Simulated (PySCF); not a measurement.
Cartesian coordinates in Å; atom numbers follow the order of the lines, from 1:
```xyz
17

Ga    0.027    0.017   -2.883
Sb   -0.008   -0.002   -0.129
C     1.130    1.492    0.911
C    -1.879    0.237    0.898
C     0.714   -1.745    0.897
H     1.024    1.360    1.997
H     0.770    2.489    0.622
H     2.188    1.402    0.629
H    -2.323    1.203    0.622
H    -2.564   -0.567    0.596
H    -1.719    0.199    1.984
H     0.120   -2.617    0.592
H     1.763   -1.918    0.623
H     0.633   -1.603    1.984
H     1.596   -0.044   -3.064
H    -0.698    1.405   -3.099
H    -0.802   -1.307   -3.121
```

Geometry: PBE0-D3(BJ)/def2-SVP; GIAO shifts from PySCF 2.14.0 with density-fitted response routines, gas phase, scalar relativity only through the core potential, averaged over equivalent atoms.

At B3LYP/pcSseg-1 (pcSseg-2 on Ga, def2-TZVP on Sb) (224 basis functions, 42 s wall time on 1 thread of an Arm Neoverse V1, shared host):
| atoms | δ (ppm) |
| --- | --- |
| Ga1 | 202.2 |
| C3/C4/C5 | 5.6 |
| H15/H16/H17 | 3.90 |
| H6/H7/H8/H9/H10/H11/H12/H13/H14 | 0.80 |

Chemical shifts δ = σref − σ; [Ga(H2O)6]3+ for 71Ga (σref 1798.95); TMS for 13C (σref 179.24) and 1H (σref 31.38), all at this level.

Problem. What do these become at PBE0/pcSseg-1 (pcSseg-2 on Ga, def2-TZVP on Sb)?

Solution. 
```
                          atoms  δ at PBE0/pcSseg-1 (pcSseg-2 on Ga, def2-TZVP on Sb)  change
                            Ga1                                                 186.7   -15.5
                       C3/C4/C5                                                   4.8    -0.8
                    H15/H16/H17                                                  3.89   -0.01
H6/H7/H8/H9/H10/H11/H12/H13/H14                                                  0.80   +0.00
```

Referencing at the same level of theory: 71Ga (σ = 1817.03 ppm) against [Ga(H2O)6]3+; 13C (σ = 184.41 ppm) and 1H (σ = 31.27 ppm) against TMS.

The largest change is at Ga1 (Ga bonded to Sb, 3 H). Cost: 224 basis functions, 53 s wall time on 1 thread of an Arm Neoverse V1, shared host.

Sb is described by an effective core potential, so it has no shielding of its own here; spin–orbit effects on the atoms bonded to it, which can be large, are absent, and the values of these neighbours are rough. Relativistic effects, spin–orbit coupling among them, are left out; they matter for Ga and for the light atoms bonded to it.
